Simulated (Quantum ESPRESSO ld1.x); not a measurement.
Results of a calculation; reference values are marked as such.
Po V, configuration [Hg].

Code: ld1.x of Quantum ESPRESSO 7.5. Model: Dirac Kohn-Sham, PBE, spin-unpolarised, spherical densities, point nucleus.

Energy parts (Ry):
total: -44489.09
kinetic: 52295.40
electron-nucleus: -112780.20
Hartree: 16807.55
exchange-correlation: -811.84

Orbitals (lengths in bohr, moments of r in powers of bohr; r(90%) holds 90 % of the orbital's charge):
| orbital | occ. | eigenvalue (Ry) | <r> | <r^2> | r(90%) | small-component weight |
|---|---|---|---|---|---|---|
| 1s1/2 | 2 | -6846.84 | 0.01553 | 0.0003352 | 0.0285 | 1.03e-01 |
| 2s1/2 | 2 | -1237.02 | 0.06464 | 0.005014 | 0.102 | 2.40e-02 |
| 2p1/2 | 2 | -1188.96 | 0.05291 | 0.003516 | 0.0887 | 2.40e-02 |
| 2p3/2 | 4 | -1008.37 | 0.06208 | 0.004695 | 0.101 | 2.10e-02 |
| 3s1/2 | 2 | -302.461 | 0.1681 | 0.03246 | 0.248 | 8.09e-03 |
| 3p1/2 | 2 | -280.767 | 0.1587 | 0.02944 | 0.239 | 8.04e-03 |
| 3p3/2 | 4 | -240.191 | 0.1754 | 0.03573 | 0.263 | 7.15e-03 |
| 3d3/2 | 4 | -204.862 | 0.1521 | 0.02715 | 0.237 | 7.04e-03 |
| 3d5/2 | 6 | -196.297 | 0.1571 | 0.02885 | 0.243 | 6.80e-03 |
| 4s1/2 | 2 | -72.6503 | 0.3698 | 0.1545 | 0.530 | 2.82e-03 |
| 4p1/2 | 2 | -63.1814 | 0.3704 | 0.1562 | 0.538 | 2.72e-03 |
| 4p3/2 | 4 | -53.1144 | 0.4052 | 0.1866 | 0.587 | 2.38e-03 |
| 4d3/2 | 4 | -37.7697 | 0.4079 | 0.1921 | 0.607 | 2.17e-03 |
| 4d5/2 | 6 | -35.8918 | 0.4189 | 0.2024 | 0.623 | 2.09e-03 |
| 4f5/2 | 6 | -15.9370 | 0.4260 | 0.2160 | 0.672 | 1.73e-03 |
| 5s1/2 | 2 | -15.5888 | 0.8096 | 0.7340 | 1.15 | 7.90e-04 |
| 4f7/2 | 8 | -15.4974 | 0.4320 | 0.2221 | 0.681 | 1.70e-03 |
| 5p1/2 | 2 | -12.2570 | 0.8587 | 0.8300 | 1.23 | 7.02e-04 |
| 5p3/2 | 4 | -10.2583 | 0.9452 | 1.006 | 1.36 | 5.93e-04 |
| 5d3/2 | 4 | -5.55116 | 1.136 | 1.477 | 1.69 | 4.10e-04 |
| 5d5/2 | 6 | -5.29207 | 1.172 | 1.572 | 1.74 | 3.87e-04 |
| 6s1/2 | 2 | -3.95494 | 1.885 | 3.957 | 2.68 | 1.65e-04 |

The highest occupied level is 6s1/2 at -53.810 eV. Summed over all electrons, <r^2> = 37.41 bohr^2, which gives a Langevin (diamagnetic) susceptibility term of -29.6 x 10^-6 cm^3/mol. The density falls to 0.001 e/bohr^3 at r = 3.28 bohr. For comparison, the ionisation energy in NIST's Atomic Spectra Database is 57 eV (theoretical). In exact Kohn-Sham theory the highest level is minus the ionisation energy, but local and semilocal functionals leave it too shallow, through self-interaction and a potential that decays too fast; potentials with the right tail come closer.

Cost: the run behind this took 0.81 s of wall time on one thread (processor not recorded).
